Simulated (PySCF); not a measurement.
Input of a run (PBE0-D3(BJ)/def2-SVP geometry optimisation, gas phase (PySCF 2.14.0)), started from GFN2-xTB:
```
{"job": {"xc": "PBE0", "basis": "def2-SVP", "d3": "d3bj", "grid": 1, "kind": "geom"}, "charge": 0, "multiplicity": 1}
C      2.712524    -0.420335     0.707650
C      1.681258     0.522202     0.172384
O      1.430755     1.600653     0.640471
C      0.888851    -0.028841    -1.015015
C     -0.403266    -0.536232    -0.403694
O     -0.522329    -1.659446     0.005675
C     -1.459379     0.538369    -0.264900
C     -2.727591     0.008297     0.377348
Cl    -3.626087    -0.995891    -0.784046
Cl    -3.760536     1.351941     0.917017
H      3.157478    -0.022761     1.615889
H      3.489756    -0.579155    -0.037641
H      2.240671    -1.380887     0.909518
H      1.423906    -0.850408    -1.485858
H      0.691891     0.774723    -1.721564
H     -1.027481     1.334894     0.352080
H     -1.686002     0.967090    -1.243104
H     -2.513179    -0.617894     1.246135
```

Output (energies in Eh, forces in Eh/bohr):
```
step   0  E = -1303.00665619  max force = 0.013979
step   1  E = -1303.00804902  max force = 0.002530
step   2  E = -1303.00809319  max force = 0.000728
step   3  E = -1303.00809038  max force = 0.001269
step   4  E = -1303.00810239  max force = 0.000196
optimisation converged
```

Summarise the run.

The energy falls by 0.039 eV over 5 energy and gradient evaluations, the largest force component goes from 0.0140 to 2.0e-04 Eh/bohr, and the atoms move by 0.063 Å rms after alignment. Among the bonds, C1–H12 and C1–H13 change most and about equally (+0.013 Å). Bonds longer at the end by more than 0.005 Å: 7 of 17; shorter: 1. Among the angles that change most is C4–C5–C7, from 113.2° to 115.3°. The energy rose by more than 1e-6 Eh at step 3. The first step brought 96 % of the lowering.

What are the final bond lengths?

C1–C2 1.500 Å, C2=O3 1.206 Å, C2–C4 1.530 Å, C4–C5 1.519 Å, C5=O6 1.206 Å, C5–C7 1.510 Å, C7–C8 1.510 Å, C8–Cl9 1.779 Å, C8–Cl10 1.780 Å, C1–H11 1.097 Å, C1–H12 1.102 Å, C1–H13 1.102 Å, C4–H14 1.098 Å, C4–H15 1.098 Å, C7–H16 1.105 Å, C7–H17 1.101 Å, C8–H18 1.096 Å. Numbering counts from 1 in the input's order; the species is `CC(=O)CC(=O)CC(Cl)Cl`.

The run used 188 basis functions and 36 SCF cycles in all. Cost: about 4 min of CPU time on one thread; the machine was shared, so the figure is rough.

Stationary, but not proved a minimum. One conformer, not necessarily the lowest.

The values belong to the conformer `[CH3:1][C:2](=[O:3])[CH2:4][C:5](=[O:6])[CH2:7][CH:8]([Cl:9])[Cl:10]`: C1–C2–C4–C5 95°, C2–C4–C5–O6 -86°, C4–C5–C7–C8 179°, C5–C7–C8–Cl9 -73°.
